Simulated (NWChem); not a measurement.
```tsv
	SMILES	formula	geometry optimised at
A	[OH][Zn][NH2]	ZnNH3O	PBE0/def2-SVP
B	COBI	CH4BIO	PBE0/def2-SVP
C	C[Te][GeH3]	CH6GeTe	PBE-D3(BJ)/def2-SVP
D	[GeH3][Se]I	GeH3SeI	PBE0/def2-SVP
```

Task: Rank by dipole moment, lowest first, as NWChem gives it at M06-2X/def2-SVP; def2 core potentials past Kr. Flexible species stand in one conformer each, which need not be the lowest.

Result: C (1.12 D), D (1.75 D), A (2.87 D), B (3.34 D)
